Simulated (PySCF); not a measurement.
## Spectroscopy problems

- GFN2-xTB geometry
- PBE0/pcSseg-1 with gauge-including orbitals
- run in PySCF 2.14
- single conformer, relativity neglected, averaged over atoms made equivalent by symmetry, fast rotation or ring inversion, no solvent

Chemical shifts δ = σref − σ; 1H (σ = 31.72 ppm), 13C (σ = 186.93 ppm) against TMS, all at this level. Where no couplings were computed, multiplicities follow the n + 1 count of equivalent neighbours, and m marks all less simple cases (inequivalent or close neighbours, rings, F or P nearby). Shifts are as computed. Against solution values, carbons near 30 ppm lie about +3 ppm off and those near 130 ppm about +5 ppm. Of 1211 compounds with measured shifts, 218 miss one by over three times the rms of a fit or turn the order of signals round; such compounds aren't used in these exercises.

(1) C5H7NO3. 1H NMR (600 MHz, computed): δ 6.18 (s, 1H), 2.76 (s, 6H). 13C{1H} NMR (computed): δ 156.3, 155.7, 108.1, 37.9. Identify the compound.

(2) C5H12Si. 1H NMR (300 MHz, computed): δ 4.67 (m, 1H), 4.31 (m, 1H), 2.60 (m, 1H), 1.78 (m, 1H), 1.54 (m, 1H), 1.20 (d, 3H), 1.12 (m, 1H), 1.09 (d, 3H). 13C{1H} NMR (computed): δ 33.9 (CH), 25.2 (CH), 21.7 (CH3), 16.5 (CH2), 14.1 (CH3). Give a structure.

Results:

(1) SMILES O=c1occ(N(C)C)o1. The formula gives 3 degrees of unsaturation (1 ring in the answer). 4 carbon signals for 5 carbons: some carbons are equivalent by symmetry or fast rotation. Carbon types of the structure: 2 × C, 1 × CH, 2 × CH3, which accounts for all hydrogens. δC 156.3: unsaturated ring carbon. δC 155.7: ring carbonyl carbon. δC 108.1: unsaturated ring CH. δC 37.9: methyl carbon bonded to N; the inductive effect lowers its shielding.

The data come from this structure; uniqueness wasn't tested.

(2) SMILES C[C@@H]1C[SiH2][C@@H]1C. Rings plus π bonds: 1 (1 ring in the answer). 5 carbon signals for 5 carbons: no two carbons are equivalent. Carbon types of the structure: 2 × CH, 1 × CH2, 2 × CH3, leaving 2 H on heteroatoms. δC 33.9: sp3 CH in a ring; aliphatic region, no heteroatom directly attached. δC 25.2: sp3 CH bonded to Si. δC 21.7, 14.1: methyl carbon; a saturated carbon with 1 carbon neighbour and no heteroatom attached. δH 1.54, 1.12: hydrogen on an sp3 CH2 bonded to Si.

The data come from this structure; uniqueness wasn't tested.

Time and hardware: of two timed runs behind this (PBE0/pcSseg-1 NMR shielding; inputs of 16 to 18 atoms), the shorter took 30 s of wall time and the longer 76 s, on one thread of Intel Xeon Platinum 8488C or Intel Xeon at 2.5 GHz. The hosts were shared with other jobs.
